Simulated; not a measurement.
Results of a calculation; reference values are marked as such.
All-electron atom: Rf2+ in [Rn] 5f13 7p3 (not the ground configuration). Code: a radial shooting solver on a logarithmic mesh with Libxc functionals. Model: scalar-relativistic Kohn-Sham, BLYP, spin-polarised, spherical densities, point nucleus; open shells are filled with parallel spins first (spin-orbit coupling, left out, can overturn this in heavy ions).

Radial electron density D(r) = 4 pi r^2 rho(r):

r (bohr)   D(r) (e/bohr)    spin D(r)
0.0007726          33.58  -0.00000441
0.001064           47.78  -0.00000189
0.001465           66.38   0.00000920
0.002002           88.61    0.0000429
0.002757           114.0     0.000139
0.003796           138.1     0.000390
0.005186           154.3     0.000985
0.007142           157.1      0.00236
0.009835           146.0      0.00518
0.01344            135.1      0.00986
0.0185             147.0       0.0157
0.02548            186.8       0.0181
0.03481            212.7       0.0109
0.04794            188.2      0.00181
0.06602            169.5       0.0268
0.09019            203.9        0.104
0.1242             186.3        0.222
0.1711             137.4        0.401
0.2337             158.6        0.366
0.3218             111.9       0.0104
0.4396             60.35        0.388
0.6055             58.05         1.16
0.8338             37.66         1.40
1.139              20.47         1.04
1.569              8.167        0.190
2.16               2.045        0.454
2.951              1.410         1.29
4.064             0.8166        0.814
5.597             0.1347        0.135
7.646           0.005623      0.00562

D(r) has 5 maxima, at r = 0.00644, 0.0351, 0.100, 0.239, 0.546 bohr, and minima at 0.0140, 0.0619, 0.174, 0.480 bohr, inside which lie 1.80, 10.61, 30.35, 63.39 electrons.

Cost: the run behind this took 0.49 s of wall time on one thread of Arm Neoverse N1. The host was shared, so the time is rough.
